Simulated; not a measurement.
Removal energies from the berkelium ion Bk3+, [Rn] 5f8, by Delta-SCF beside the eigenvalue of the level emptied. All-electron calculation, scalar-relativistic Kohn-Sham, PBEsol, spin-polarised, spherical densities, finite nucleus; Fermi nuclear charge, rms radius of each element as measured or else 0.836 A^(1/3) + 0.57 fm. Program: a radial shooting solver on a logarithmic mesh with Libxc functionals. Open shells are filled with parallel spins first.

| removed from | final configuration | Delta-SCF (eV) | -eigenvalue (eV) |
|---|---|---|---|
| 5f | [Rn] 5f7 | 37.291 | 29.746 |
| 6p | [Hg] 5f8 6p5 | 55.270 | 49.225 |
| 6s | [Xe] 4f14 5d10 5f8 6s1 6p6 | 87.313 | 80.393 |
| 5d | [Xe] 4f14 5d9 5f8 6s2 6p6 | 157.39 | 148.47 |

Cost: 5 timed runs behind this took 0.32 to 0.37 s of wall time each (median 0.36 s), on one thread (processor not recorded).
